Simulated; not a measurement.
The input (input.yaml):

```yaml
crystal:
  periodic: [false, false, false]
  atoms:
    - { symbol: Sn, position_ang: [0.0, 0.0, 0.0] }
    - { symbol: Cl, position_ang: [0.0, 0.0, 2.66] }
    - { symbol: H, position_ang: [1.6408, 0.0, -0.5794] }
    - { symbol: H, position_ang: [-0.8195, 1.4198, -0.5794] }
    - { symbol: H, position_ang: [-0.8195, -1.4198, -0.5794] }
    - { symbol: Si, position_ang: [0.0, 0.0, 5.09] }
    - { symbol: H, position_ang: [-0.7436, -1.1581, 5.5774] }
    - { symbol: H, position_ang: [1.3747, -0.0649, 5.5774] }
    - { symbol: H, position_ang: [-0.6311, 1.223, 5.5774] }
magnetization:
  spin_polarized: true
  initial_magnetization: 1
basis:
  gaussian: { orbitals: def2-SVP }
hamiltonian:
  xc: pbe
  dispersion: d4
relax:
  f_tol: 0.15
  max_steps: 25
  restrain:
    - { distance: [1, 5], at: 2.13, k: 30.0 }
    - { distance: [0, 1], at: 3.61, k: 30.0 }
```

Command:

```bash
$ dft run input.yaml --threads 4 --pin off --max-ram 5120MiB --backend cpu --events-out ev --progress --plain --runs-dir out
```

Hardware: 4 threads of Intel(R) Xeon(R) Platinum 8488C (Sapphire Rapids) (shared host).

Problem. Roughly how long does this run take, and how much memory?

Solution. 6.3 s, with a peak of 0.18 GiB, for 6 ionic steps.
